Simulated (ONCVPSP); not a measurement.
Scattering properties, ONCV potential for Al (Z = 13)

Al, optimised norm-conserving Vanderbilt (ONCV), made with ONCVPSP 4.0.1 (PBE, scalar-relativistic). Core [Ne], reference 3s2 3p1. Waves: 3s: rc 1.70 bohr, ncon 4, nbas 9, qcut 4.9 1/bohr, 2 projectors, debl 1.7 Ha; 3p: rc 2.15 bohr, ncon 4, nbas 8, qcut 3.5 1/bohr, 2 projectors, debl 0.6 Ha; d scattering state at 0.03 Ha: rc 2.15 bohr, ncon 4, nbas 7, qcut 3.8 1/bohr, 2 projectors, debl 2 Ha. Local part: polynomial inside 1.10 bohr (lpopt 5, dvloc0 4 Ha). Core correction: polynomial model core, fcfact 0.3.

The phase is arctan(r·R′/R) of the radial function R(r), unwrapped; energies in Ha, scanned from -2 to 5 Ha. A pole is an energy at which the radial function vanishes at the test radius. The pseudo phase is shifted by a multiple of π to meet the all-electron one at the reference energy, and phase errors are pseudo minus all-electron; the curves can meet again beyond the range given. Levels narrower than the energy grid can be missing from the lists of poles.

Task: For each channel, where are the poles, and over which energies does the pseudopotential scatter like the atom?

Result:

| channel | radius (bohr) | reference energy (Ha) | poles, all-electron | poles, pseudo | unbroken range about the reference energy with phases within 0.05 rad | phase error 1 Ha above the reference energy (rad) |
| --- | --- | --- | --- | --- | --- | --- |
| s | 1.73 | -0.28 | 2.68 | 2.61, 4.47 | below 3.2 | -0.000 |
| p | 2.18 | -0.10 | 1.43 | 1.42, 4.72 | below 2.3 | -0.000 |
| d | 2.18 | 0.03 | 1.69 | 1.69 | the whole range | -0.000 |

Note: no bound ghost flagged; GHOST(+) flagged for s at 110.9 eV.

Phases in the p channel:

| E (Ha) | all-electron | pseudo |
| --- | --- | --- |
| -1.98 | 1.248 | 1.240 |
| -1.80 | 1.221 | 1.215 |
| -1.62 | 1.189 | 1.184 |
| -1.44 | 1.149 | 1.145 |
| -1.26 | 1.098 | 1.095 |
| -1.08 | 1.030 | 1.027 |
| -0.90 | 0.933 | 0.931 |
| -0.72 | 0.789 | 0.788 |
| -0.54 | 0.563 | 0.562 |
| -0.36 | 0.207 | 0.206 |
| -0.18 | -0.266 | -0.266 |
| 0.00 | -0.695 | -0.695 |
| 0.18 | -0.986 | -0.986 |
| 0.36 | -1.170 | -1.170 |
| 0.54 | -1.290 | -1.290 |
| 0.72 | -1.376 | -1.376 |
| 0.90 | -1.440 | -1.440 |
| 1.08 | -1.491 | -1.491 |
| 1.26 | -1.534 | -1.535 |
| 1.44 | -1.572 | -1.575 |
| 1.62 | -1.608 | -1.612 |
| 1.80 | -1.643 | -1.651 |
| 1.98 | -1.681 | -1.694 |
| 2.16 | -1.722 | -1.747 |
| 2.34 | -1.771 | -1.818 |
| 2.52 | -1.833 | -1.928 |
| 2.70 | -1.920 | -2.138 |
| 2.88 | -2.053 | -2.645 |
| 3.06 | -2.287 | -3.588 |
| 3.24 | -2.732 | -4.140 |
| 3.42 | -3.399 | -4.364 |
| 3.60 | -3.907 | -4.477 |
| 3.78 | -4.175 | -4.546 |
| 3.96 | -4.322 | -4.594 |
| 4.14 | -4.413 | -4.630 |
| 4.32 | -4.474 | -4.659 |
| 4.50 | -4.519 | -4.685 |
| 4.68 | -4.554 | -4.707 |
| 4.86 | -4.581 | -4.729 |

Timing: the ONCVPSP run behind this took 2.4 s on one thread (processor not recorded).
